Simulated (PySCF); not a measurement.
**Does the structure fit the spectrum?**

A compound C5H9NOSi gives the data below (simulated from a calculation) and was assigned the structure `C=C[C@H](C)O[SiH2]C#N`.

13C{1H} NMR (computed): δ 152.9 (C), 150.0 (CH), 139.9 (C), 130.5 (CH), 42.7 (CH2).

1H NMR (600 MHz, computed): δ 7.73 (m, 1H), 6.96 (m, 1H), 4.48 (s, 3H), 3.84 (s, 2H), 0.72 (br s, 2H).

Isolated molecule, relativity neglected, one conformer, rapidly exchanging positions averaged. PBE0/pcSseg-1 with gauge-including orbitals; GFN2-xTB geometry; PySCF 2.14.

Referencing at the same level of theory: 1H (31.72 ppm) and 13C (186.93 ppm) against TMS.

Question: Compare with the shifts computed for the proposed structure, pairing carbons in order of shift.

Answer: Numbering as in the mapped SMILES `[CH2:1]=[CH:2][C@H:3]([CH3:4])[O:5][SiH2:6][C:7]#[N:8]` (H(Xn): hydrogen on atom n).

```tsv
atom	computed for proposal	given list	difference
C2	151.0	152.9	-1.9
C7	127.1	150.0	-22.9
C1	126.0	139.9	-13.9
C3	79.0	130.5	-51.5
C4	26.8	42.7	-15.9
```

The rms difference is 26.9 ppm and the largest -51.5 ppm at C3 (allylic sp3 CH bonded to O). The carbon types in order of shift don't match either: CH, C, CH2, CH, CH3 for the proposal against C, CH, C, CH, CH2 in the data. The proposal doesn't fit.

Question: Which isomer fits?

Answer: `NCc1coc([SiH3])c1`.

- Carbon types of the structure: 2 × C, 2 × CH, 1 × CH2, leaving 5 H on heteroatoms.
- δC 152.9: substituted aromatic carbon next to the ring oxygen.
- δC 150.0: aromatic CH next to the ring oxygen.
- δC 139.9: substituted aromatic carbon.
- δC 130.5: aromatic CH; the aromatic region.

Other isomers checked: N#CCO[SiH]1CCC1 (rms 85.7 ppm).

The shifts were computed for this structure.

Exchangeable OH/NH protons stand at their gas-phase positions; hydrogen bonding in a real sample shifts them, mostly to higher δ. Shifts are as computed. Against solution values, carbons near 30 ppm lie about +3 ppm off and those near 130 ppm about +5 ppm. Of 1211 compounds with measured shifts, 218 miss one by over three times the rms of a fit or turn the order of signals round; such compounds aren't used in these exercises. Multiplicities follow the n + 1 count of equivalent neighbours, as no J values were calculated; m marks all less simple cases, F and P coupling included.

Cost: 3 timed runs behind this (PBE0/pcSseg-1 NMR shielding; inputs of 17 atoms) took 54 to 60 s of wall time each, on one thread of Arm Neoverse N1 or Intel Xeon at 2.7 GHz. The hosts were shared, so the times are rough.
